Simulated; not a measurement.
Reaction (formal exchange of groups at the Si–I bond): `NC[SiH](Cl)I` + CH₄ → `C[SiH](Cl)CN` + HI

Calculated with an electronic-structure code (gas phase, PBE0-D4/def2-TZVP geometries, no zero-point term in ΔE). CBS: MP2 limit from def2 TZ/QZ plus the TZ coupled-cluster correction, frozen cores. This one scheme is used for every species. DFT in def2-TZVPP. Elements past krypton have def2 core potentials. For I outer-core shells are correlated without core-valence functions, which leaves a few kJ/mol of doubt a bond. Each species was taken in one conformer, which may not be the lowest.

| level | ΔE (kJ/mol) |
| --- | --- |
| PBE | 84.5 |
| PBE0 | 84.6 |

Question: What does CCSD(T)/CBS give? (Estimate.)

Answer: the program gave: +87.3 kJ/mol. The listed levels differ from it by -2.8, -2.7 kJ/mol.

Largest T1 diagnostic among the species: 0.009.

The D4 term adds +3.7 kJ/mol with B3LYP and +1.9 kJ/mol with PBE0; it sums over pairs of atoms, weighted by their polarisabilities, and B3LYP, whose exchange is more repulsive, gets the larger term.

B3LYP here is the variant with VWN-RPA as its local correlation; programs differ in this.

CCSD(T)/CBS has its own doubt, a few kJ/mol and more with outer-core shells, so smaller differences from it don't rank the levels.

Wall-clock times of runs on species here (2 to 13 atoms): PBE0-D4/def2-TZVPP single point (4 runs), 0.25 to 3.8 s each; CCSD(T)/def2-TZVPP single point (4 runs), 0.55 s to 4.9 min each. They ran on 2 to 4 threads of Arm Neoverse V2 (where recorded). Some hosts were shared, and the program was a development build.
